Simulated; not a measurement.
Fe4+, configuration [Ar] 3d4.

Calculated with a radial shooting solver on a logarithmic mesh with Libxc functionals: non-relativistic Kohn-Sham, exchange-only B88, spin-polarised, spherical densities, point nucleus; open shells are filled with parallel spins first.

Energy parts (Ry):
part                   energy
total             -2517.27318
kinetic            2517.27318
electron-nucleus  -5896.89462
Hartree             968.12207
exchange           -105.77381

Orbitals (lengths in bohr, moments of r in powers of bohr; <r^-3> diverges for s and p1/2; r(max) is where P^2 peaks):
orbital  occ.  eigenvalue (Ry)       <r^4>  <r^-3>   <1/r>   r(max)
1s up       1        -514.0828  0.00005614       -   25.52  0.03895
1s down     1        -514.0836  0.00005613       -   25.52  0.03895
2s up       1        -63.76223     0.01294       -   5.458   0.2254
2s down     1        -63.56895     0.01281       -   5.470   0.2251
2p up       3        -55.62645    0.009651   462.7   5.412   0.1810
2p down     3        -55.48217    0.009527   464.7   5.423   0.1808
3s up       1        -11.10030      0.8670       -   1.761   0.7020
3s down     1        -10.67740      0.8896       -   1.749   0.7035
3p up       3         -8.69448       1.097   61.67   1.651   0.7064
3p down     3         -8.27801       1.142   60.38   1.636   0.7087
3d up       4         -4.74625       2.183   6.416   1.392   0.6710
3d down     0         -4.34023       2.516   6.203   1.366   0.6794
4s up       0         -3.19400       34.91       -  0.6424    1.900
4s down     0         -3.02716       38.99       -  0.6218    1.943
4p up       0         -2.60129       54.26   9.278  0.5754    2.099

The highest occupied level is 3d up at -64.576 eV. Virial ratio -V/T = 2.00000. Spin moment in Bohr magnetons: 4. Summed over all electrons, <r^2> = 11.06 bohr^2, which gives a Langevin (diamagnetic) susceptibility term of -8.76 x 10^-6 cm^3/mol.

Timing: the run behind this took 0.17 s on one thread (processor not recorded).
